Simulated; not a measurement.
Reactions of CH₇FO₃Si₂ (`O[SiH](O)C[SiH](O)F`).

Gas-phase electronic energies from the program, PBE0-D4/def2-TZVP geometries. CBS: MP2 limit from def2 TZ/QZ plus the TZ coupled-cluster correction, frozen cores. This one scheme is used for every species. DFT in def2-TZVPP. For Ge outer-core shells are correlated without core-valence functions, which leaves a few kJ/mol of doubt a bond. Scalar relativity is left out up to krypton. One conformer a species, not always the lowest.

| reaction | CCSD(T)/CBS(def2) (kJ/mol) |
| --- | --- |
| `O[SiH](O)C[SiH](O)F` + `[OH][GeH3]` → `O[SiH](O)[O][GeH3]` + `C[SiH](O)F` | -102 |
| `O[SiH](O)C[SiH](O)F` + CH₃SH → `CS[SiH](O)O` + `C[SiH](O)F` | ? |
| `O[SiH](O)C[SiH](O)F` + H₂O → `OC[SiH](O)F` + `O[SiH2]O` | 159 |
| `O[SiH](O)C[SiH](O)F` + `C[SiH2]N` → `C[SiH2]N[SiH](O)O` + `C[SiH](O)F` | ? |
| `O[SiH](O)C[SiH](O)F` + `Cl[SiH2]Cl` → `O[SiH](O)C[SiH](Cl)Cl` + `O[SiH2]F` | 10 |
| `O[SiH](O)C[SiH](O)F` + CH₃OH → `CO[SiH](O)F` + `C[SiH](O)O` | ? |
| `O[SiH](O)C[SiH](O)F` + H–F → `O[SiH](F)F` + `C[SiH](O)O` | -123 |
| `O[SiH](O)C[SiH](O)F` + `CBO` → `CBO[SiH](O)F` + `C[SiH](O)O` | -77 |
| `O[SiH](O)C[SiH](O)F` + `O[SiH2]F` → `O[SiH](O)O[SiH2]F` + `C[SiH](O)F` | -100 |
| `O[SiH](O)C[SiH](O)F` + H₂S → `O[SiH](O)S` + `C[SiH](O)F` | -28 |

Fill in the missing values. (Best estimate.)

The program gave: `O[SiH](O)C[SiH](O)F` + CH₃SH → `CS[SiH](O)O` + `C[SiH](O)F`: -31.4 kJ/mol; `O[SiH](O)C[SiH](O)F` + `C[SiH2]N` → `C[SiH2]N[SiH](O)O` + `C[SiH](O)F`: -48.4 kJ/mol; `O[SiH](O)C[SiH](O)F` + CH₃OH → `CO[SiH](O)F` + `C[SiH](O)O`: -84.2 kJ/mol.

Largest T1 diagnostic: 0.012, for `CBO`.

Wall-clock times of runs on species here (2 to 15 atoms): PBE0-D4/def2-TZVPP single point (24 runs), 0.15 to 13 s each on 2 to 4 threads, plus one NVIDIA H100 GPU for 3 of the runs; PBE0-D4/def2-TZVP vibrational analysis (18 runs), 0.8 s to 1.9 min each on 2 to 4 threads. They ran on various AMD EPYC, Arm Neoverse and Intel Xeon processors (where recorded). Some hosts and some GPUs were shared, and the program was a development build.
